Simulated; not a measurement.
Reactions of C₃H₇BO (`CBC=CO`).

Isolated molecules relaxed with PBE0-D4/def2-TZVP; ΔE leaves out vibrations. CCSD(T)/CBS adds triple-zeta CCSD(T) − MP2 to the extrapolated MP2 energy (def2 sets, frozen cores). This one scheme is used for every species. Double bonds are as drawn, so ΔE can hold a change between cis and trans. DFT in def2-TZVPP. Triplets are unrestricted, without spin–orbit coupling. Elements past krypton have def2 core potentials. For W outer-core shells are correlated without core-valence functions, which leaves a few kJ/mol of doubt a bond. Each species was taken in one conformer, which may not be the lowest.

| reaction | ωB97X-V (kJ/mol) |
| --- | --- |
| `CB/C=C/O` + HCl → `O/C=C\Cl` + `BC` | 91 |
| `CB/C=C/O` + `O[SiH2]O[SiH2]F` → `B/C=C/O` + `C[SiH](F)O[SiH2]O` | -25 |
| `CB/C=C/O` → `B/C(O)=C/C` | 47 |
| `CB/C=C/O` → `BCC(C)=O` | 6 |
| `CB/C=C/O` → `[CH2]` (triplet) + `B/C=C/O` | 478 |
| `CB/C=C/O` → `BC1(O)CC1` | 95 |
| `CB/C=C/O` → `BCC1CO1` | 126 |
| `CB/C=C/O` + `[O]=[W](=[O])([OH])[F]` → `C[O][W](=[O])(=[O])[F]` + `B/C=C/O` | 72 |
| `CB/C=C/O` + `COC=O` → `CBOC` + `O=C/C=C\O` | -106 |
| `CB/C=C/O` → `B/C=C/CO` | 83 |

Problem. Give the CCSD(T)/CBS values in the same order. (Best estimate.)

Solution. Computed: 96, -22, 45, 16, 470, 103, 142, 78, -108, 80 kJ/mol.

Largest T1 diagnostic: 0.023, for `[O]=[W](=[O])([OH])[F]`.

Wall-clock times of runs on species here (2 to 13 atoms): PBE0-D4/def2-TZVPP single point (18 runs), 0.2 to 3.6 s each on 2 to 4 threads, plus one NVIDIA H100 GPU for one of the runs; PBE0-D4/def2-TZVP vibrational analysis (13 runs), 1.5 s to 2.5 min each on 2 to 4 threads. They ran on various AMD EPYC, Arm Neoverse and Intel Xeon processors (where recorded). Some hosts and some GPUs were shared with other jobs. The program was a development build.
